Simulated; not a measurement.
The bohrium ion Bh3+, 104 electrons, occupied as [Xe] 4f14 5d10 5f14 6s1.75 6p6 6d4 7p0.25 (fractional occupations, a model configuration). Calculated with a radial shooting solver on a logarithmic mesh with Libxc functionals: Dirac Kohn-Sham, PBE, spin-unpolarised, spherical densities, finite nucleus; open shells are shared between the two j in proportion to 2j + 1; Fermi nuclear charge, rms radius 5.97 fm (estimated from 0.836 A^(1/3) + 0.57 fm).

Radial electron density D(r) = 4 pi r^2 rho(r):

r (bohr)  D(r) (e/bohr)
0.001058          58.54
0.001252          69.63
0.001469          81.48
0.001738          95.20
0.002039          109.3
0.002412          124.7
0.002831          139.5
0.003349          154.4
0.00393           166.9
0.004649          177.3
0.005455          183.6
0.006453          185.5
0.007573          182.9
0.008958          176.1
0.01051           167.7
0.01244           160.1
0.01459           157.3
0.01713           161.6
0.02026           174.4
0.02377           191.5
0.02812           207.9
0.033             214.7
0.03904           208.3
0.04581           192.8
0.05419           178.6
0.0636            179.0
0.07523           195.9
0.08828           213.4
0.1044            212.0
0.1226            186.5
0.145             155.3
0.1701            146.5
0.2013            159.7
0.2362            165.6
0.2794            141.6
0.3278            101.3
0.3878            71.15
0.4551            64.17
0.5341            65.14
0.6318            59.51
0.7414            47.31
0.877             34.22
1.029             24.76
1.218             17.38
1.429             11.76
1.69              7.162
1.983             4.108
2.346             2.116
2.753             1.042
3.257            0.4497
3.822            0.1800
4.521           0.05885
5.306           0.01657
6.276          0.003275
7.365         0.0004865

D(r) has 5 maxima, at r = 0.00635, 0.0333, 0.0956, 0.227, 0.526 bohr, and minima at 0.0145, 0.0587, 0.165, 0.455 bohr, inside which lie 2.20, 10.68, 30.26, 63.62 electrons.

Run time: the run behind this took 0.2 s (wall time) on one thread (processor not recorded).
